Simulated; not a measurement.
# Nudged elastic band run: H₅OSn

The input (input.yaml):

```yaml
crystal:
  periodic: [false, false, false]
  atoms:
    - { symbol: Sn, position_ang: [-0.024839, -0.038771, -0.27803] }
    - { symbol: H, position_ang: [-0.150977, -0.231338, 1.419785] }
    - { symbol: H, position_ang: [1.625754, 0.015936, -0.704433] }
    - { symbol: H, position_ang: [-0.795482, 1.415591, -0.72549] }
    - { symbol: H, position_ang: [-0.78397, -1.363465, -1.038453] }
    - { symbol: O, position_ang: [-0.18769, -0.298711, 4.736044] }
    - { symbol: H, position_ang: [-0.195396, -0.300342, 3.779478] }
magnetization:
  spin_polarized: true
  initial_magnetization: 1
basis:
  gaussian: { orbitals: def2-mTZVP }
hamiltonian:
  xc: hf
neb:
  order_check: false
  images: 2
  f_tol: 0.03
  max_iterations: 60
  climbing: true
  final_atoms:
    - { symbol: Sn, position_ang: [0.03158528, 0.04904486, -0.78800502] }
    - { symbol: H, position_ang: [-0.07394543, -0.11131776, 3.27428584] }
    - { symbol: H, position_ang: [1.65738451, 0.05514591, -1.32485075] }
    - { symbol: H, position_ang: [-0.77299748, 1.45918617, -1.33189978] }
    - { symbol: H, position_ang: [-0.77248184, -1.34545445, -1.37512532] }
    - { symbol: O, position_ang: [-0.04888544, -0.07564427, 4.21920799] }
    - { symbol: H, position_ang: [-0.53325959, -0.83206047, 4.51528804] }
  initial_path:
    images:
      - { positions_ang: [[-0.024839, -0.038771, -0.27803], [-0.150977, -0.231338, 1.419785], [1.625754, 0.015936, -0.704433], [-0.795482, 1.415591, -0.72549], [-0.78397, -1.363465, -1.038453], [-0.18769, -0.298711, 4.736044], [-0.195396, -0.300342, 3.779478]] }
      - { positions_ang: [[-0.00820564, -0.01305293, -0.09268568], [-0.05036008, -0.07701386, 1.79991929], [1.63589024, 0.00485732, -0.62099722], [-0.81116424, 1.41833065, -0.62831306], [-0.80777519, -1.40108793, -0.73230865], [-0.06266913, -0.09932139, 3.77867228], [-0.40831596, -0.63381186, 3.68461403]] }
      - { positions_ang: [[0.01060246, 0.01621902, -0.26267735], [-0.02468289, -0.03700711, 2.41808624], [1.64643374, 0.01792728, -0.82780313], [-0.8036694, 1.43286238, -0.83044965], [-0.8039458, -1.39508441, -0.84453276], [-0.01640095, -0.02496581, 3.60639361], [-0.52093716, -0.81105135, 3.92988405]] }
      - { positions_ang: [[0.03158528, 0.04904486, -0.78800502], [-0.07394543, -0.11131776, 3.27428584], [1.65738451, 0.05514591, -1.32485075], [-0.77299748, 1.45918617, -1.33189978], [-0.77248184, -1.34545445, -1.37512532], [-0.04888544, -0.07564427, 4.21920799], [-0.53325959, -0.83206047, 4.51528804]] }
```

Run as:

```bash
$ dft run input.yaml --threads 1 --pin off --max-ram 2048MiB --backend cpu --events-out ev --progress --plain --runs-dir out
```

Output, in part (warnings, iteration lines, the closing report on the highest movable image, with atoms numbered from 0):

```
NEB end point (image 0): max|allowed force component| = 2.813e-3 eV/Å (the criterion of neb.relax_end_points is 1.000e-2)
NEB end point (image 3): max|allowed force component| = 1.710e-2 eV/Å (the criterion of neb.relax_end_points is 1.000e-2)
NEB iter   1: max|band force component| = 4.457e1 eV/Å  barrier→ = 6.6150 eV  barrier← = 7.7162 eV  Δτ_max = 0.1997 Å  (874 SCF iters)
NEB iter   2: max|band force component| = 2.533e1 eV/Å  barrier→ = 3.1715 eV  barrier← = 4.2728 eV  Δτ_max = 0.2000 Å  (78 SCF iters)
NEB iter   3: max|band force component| = 1.411e1 eV/Å  barrier→ = 1.1520 eV  barrier← = 2.2533 eV  Δτ_max = 0.1945 Å  (78 SCF iters)
NEB iter   4: max|band force component| = 3.344e0 eV/Å  barrier→ = 0.3101 eV  barrier← = 1.4114 eV  Δτ_max = 0.1960 Å  (108 SCF iters)
NEB iter   5: max|band force component| = 9.925e-1 eV/Å  barrier→ = 0.1328 eV  barrier← = 1.2341 eV  Δτ_max = 0.1878 Å  (76 SCF iters)
NEB iter   6: max|band force component| = 9.127e-1 eV/Å  barrier→ = 0.1695 eV  barrier← = 1.2707 eV  Δτ_max = 0.1980 Å  (79 SCF iters)
NEB iter   7: max|band force component| = 5.941e0 eV/Å  barrier→ = 1.1285 eV  barrier← = 2.2298 eV  Δτ_max = 0.0992 Å  (113 SCF iters)
NEB iter   8: max|band force component| = 1.242e0 eV/Å  barrier→ = 0.2094 eV  barrier← = 1.3106 eV  Δτ_max = 0.1872 Å  (105 SCF iters)
NEB iter   9: max|band force component| = 5.326e-1 eV/Å  barrier→ = 0.1089 eV  barrier← = 1.2102 eV  Δτ_max = 0.1980 Å  (81 SCF iters)
NEB iter  10: max|band force component| = 1.884e-1 eV/Å  barrier→ = 0.0637 eV  barrier← = 1.1650 eV  CI = image 1  Δτ_max = 0.1990 Å  (121 SCF iters)
NEB iter  11: max|band force component| = 4.026e-1 eV/Å  barrier→ = 0.0478 eV  barrier← = 1.1490 eV  CI = image 1  Δτ_max = 0.0977 Å  (92 SCF iters)
NEB iter  12: max|band force component| = 3.633e-1 eV/Å  barrier→ = 0.0458 eV  barrier← = 1.1471 eV  CI = image 1  Δτ_max = 0.1943 Å  (117 SCF iters)
NEB iter  13: max|band force component| = 6.820e-1 eV/Å  barrier→ = 0.0316 eV  barrier← = 1.1329 eV  CI = image 1  Δτ_max = 0.1520 Å  (133 SCF iters)
NEB iter  14: max|band force component| = 7.089e0 eV/Å  barrier→ = 0.7297 eV  barrier← = 1.8309 eV  CI = image 2  Δτ_max = 0.0773 Å  (136 SCF iters)
NEB iter  15: max|band force component| = 6.536e0 eV/Å  barrier→ = 0.7655 eV  barrier← = 1.8668 eV  CI = image 2  Δτ_max = 0.1554 Å  (164 SCF iters)
NEB iter  16: max|band force component| = 5.335e0 eV/Å  barrier→ = 0.4357 eV  barrier← = 1.5369 eV  CI = image 2  Δτ_max = 0.2000 Å  (122 SCF iters)
NEB iter  17: max|band force component| = 2.701e0 eV/Å  barrier→ = 0.0292 eV  barrier← = 1.1305 eV  CI = image 1  Δτ_max = 0.2000 Å  (120 SCF iters)
NEB iter  18: max|band force component| = 8.254e-1 eV/Å  barrier→ = 0.0330 eV  barrier← = 1.1343 eV  CI = image 1  Δτ_max = 0.1950 Å  (121 SCF iters)
NEB iter  19: max|band force component| = 3.193e0 eV/Å  barrier→ = 0.0348 eV  barrier← = 1.1361 eV  CI = image 1  Δτ_max = 0.1004 Å  (124 SCF iters)
NEB iter  20: max|band force component| = 1.422e0 eV/Å  barrier→ = 0.0304 eV  barrier← = 1.1317 eV  CI = image 1  Δτ_max = 0.1981 Å  (121 SCF iters)
NEB iter  21: max|band force component| = 2.645e-1 eV/Å  barrier→ = 0.0252 eV  barrier← = 1.1265 eV  CI = image 1  Δτ_max = 0.1852 Å  (121 SCF iters)
NEB iter  22: max|band force component| = 7.006e-1 eV/Å  barrier→ = 0.0224 eV  barrier← = 1.1237 eV  CI = image 1  Δτ_max = 0.0953 Å  (123 SCF iters)
NEB iter  23: max|band force component| = 5.969e-1 eV/Å  barrier→ = 0.0219 eV  barrier← = 1.1232 eV  CI = image 1  Δτ_max = 0.0957 Å  (128 SCF iters)
NEB iter  24: max|band force component| = 2.752e-1 eV/Å  barrier→ = 0.0198 eV  barrier← = 1.1211 eV  CI = image 1  Δτ_max = 0.1270 Å  (131 SCF iters)
NEB iter  25: max|band force component| = 2.094e-1 eV/Å  barrier→ = 0.0171 eV  barrier← = 1.1184 eV  CI = image 1  Δτ_max = 0.1085 Å  (129 SCF iters)
NEB iter  26: max|band force component| = 1.572e-1 eV/Å  barrier→ = 0.0161 eV  barrier← = 1.1174 eV  CI = image 1  Δτ_max = 0.1718 Å  (126 SCF iters)
NEB iter  27: max|band force component| = 2.265e-1 eV/Å  barrier→ = 0.0144 eV  barrier← = 1.1157 eV  CI = image 1  Δτ_max = 0.0897 Å  (166 SCF iters)
NEB iter  28: max|band force component| = 4.419e-2 eV/Å  barrier→ = 0.0128 eV  barrier← = 1.1141 eV  CI = image 1  Δτ_max = 0.1207 Å  (172 SCF iters)
NEB iter  29: max|band force component| = 9.254e-2 eV/Å  barrier→ = 0.0127 eV  barrier← = 1.1139 eV  CI = image 1  Δτ_max = 0.0615 Å  (153 SCF iters)
NEB iter  30: max|band force component| = 3.554e-1 eV/Å  barrier→ = 0.0122 eV  barrier← = 1.1135 eV  CI = image 1  Δτ_max = 0.0307 Å  (138 SCF iters)
NEB iter  31: max|band force component| = 3.063e-2 eV/Å  barrier→ = 0.0122 eV  barrier← = 1.1134 eV  CI = image 1  Δτ_max = 0.0613 Å  (113 SCF iters)
NEB iter  32: max|band force component| = 1.580e-1 eV/Å  barrier→ = 0.0120 eV  barrier← = 1.1133 eV  CI = image 1  Δτ_max = 0.0307 Å  (121 SCF iters)
NEB iter  33: max|band force component| = 1.814e-1 eV/Å  barrier→ = 0.0118 eV  barrier← = 1.1131 eV  CI = image 1  Δτ_max = 0.0613 Å  (114 SCF iters)
NEB iter  34: max|band force component| = 4.955e-1 eV/Å  barrier→ = 0.0114 eV  barrier← = 1.1126 eV  CI = image 1  Δτ_max = 0.0613 Å  (119 SCF iters)
NEB iter  35: max|band force component| = 8.748e-2 eV/Å  barrier→ = 0.0110 eV  barrier← = 1.1123 eV  CI = image 1  Δτ_max = 0.1212 Å  (118 SCF iters)
NEB iter  36: max|band force component| = 1.008e-1 eV/Å  barrier→ = 0.0109 eV  barrier← = 1.1122 eV  CI = image 1  Δτ_max = 0.0610 Å  (124 SCF iters)
NEB iter  37: max|band force component| = 4.214e-2 eV/Å  barrier→ = 0.0113 eV  barrier← = 1.1126 eV  CI = image 1  Δτ_max = 0.1174 Å  (122 SCF iters)
NEB iter  38: max|band force component| = 2.042e-1 eV/Å  barrier→ = 0.0141 eV  barrier← = 1.1154 eV  CI = image 1  Δτ_max = 0.0596 Å  (122 SCF iters)
NEB iter  39: max|band force component| = 9.900e-2 eV/Å  barrier→ = 0.0129 eV  barrier← = 1.1142 eV  CI = image 1  Δτ_max = 0.1188 Å  (122 SCF iters)
NEB iter  40: max|band force component| = 2.997e-2 eV/Å  barrier→ = 0.0126 eV  barrier← = 1.1139 eV  CI = image 1  Δτ_max = 0.0000 Å  (508 SCF iters)
Total energy: -7919.83856812 eV, -291.0486991189 hartree
Atom 0 at     0.140338     0.072714    -0.080660 Å, force     0.008320     0.002439     0.012472 eV/Å
Atom 1 at     0.875627     0.480654     1.413623 Å, force    -0.008299    -0.012255    -0.017232 eV/Å
Atom 2 at     1.365698    -0.243067    -1.226555 Å, force     0.002741    -0.000328    -0.001475 eV/Å
Atom 3 at    -0.819323     1.380158    -0.607564 Å, force    -0.005775     0.005944     0.002900 eV/Å
Atom 4 at    -0.824015    -1.317065     0.137279 Å, force     0.004026    -0.002503    -0.011159 eV/Å
Atom 5 at    -1.059827    -0.743483     3.901613 Å, force     0.007522     0.004963     0.002549 eV/Å
Atom 6 at    -0.191098    -0.431011     3.651165 Å, force    -0.008536     0.001738     0.011946 eV/Å
Dipole moment:     0.298883     0.113352    -0.151105 e Å
```

It converged. The order of the stationary point at the top wasn't checked. A band with more images between the same ends climbed to 0.66 eV, so this one has probably stepped over the top. So few images can step over the top or miss a turn of the path.

Final band (atoms are numbered from 1 in the order of the input):

```
image  path coordinate (Å)  energy (eV)  Sn1–H2 (Å)  H2–O6 (Å)
    0                 0.00        0.000        1.71       3.32
    1                 2.26        0.013        1.71       3.38
    2                 4.21       -1.056        3.12       0.95
    3                 6.17       -1.101        4.07       0.95
```

The run took 2.8 min on 1 thread of Arm Neoverse V2, with other jobs on the host, peak memory 0.2 GiB.
